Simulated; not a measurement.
The berkelium anion Bk- inside a hard spherical wall (all orbitals vanish at R), configuration held at [Rn] 5f10 7s2 and not refilled when levels cross. Calculated with a radial shooting solver on a logarithmic mesh with Libxc functionals: scalar-relativistic Kohn-Sham, PBE, spin-polarised, spherical densities, finite nucleus; open shells are filled with parallel spins first (spin-orbit coupling, left out, can overturn this in heavy ions); Fermi nuclear charge, rms radius 5.82 fm (estimated from 0.836 A^(1/3) + 0.57 fm). Eigenvalues in eV for spin up, with the zero of energy where the potential of the charges vanishes at infinity; a dash marks a level that is unbound or too diffuse for the functional's potential to be trusted. A positive occupied level is held by the wall or, in an anion where self-interaction has pushed it up, behind a barrier. The pressure on the wall is -dE/dV.

R (bohr)  E (hartree)  kinetic (hartree)    e(6s)    e(6p)   e(7s)   e(5f)  e(7p, empty)  e(6d, empty)  pressure (GPa)
15        -32048.1831          38540.857  -49.539  -19.071  -0.063   1.179             -             -          0.0563
7         -32048.0540          38541.101  -43.883  -13.768   3.660   6.800         7.592         7.338            3.44
6         -32047.9457          38541.468  -42.200  -12.201   5.652   8.477        10.927         9.253            10.3
2         -32018.0901          38648.665   34.276   76.977  226.49  89.641        285.74        134.77           38700
1.5       -31944.0977          38892.434   165.46   242.91  581.45  191.15        683.65        341.33          305000

Timing: 5 timed runs behind this needed 0.38 to 3.3 s of wall time each (median 0.46 s), on one thread (processor not recorded).
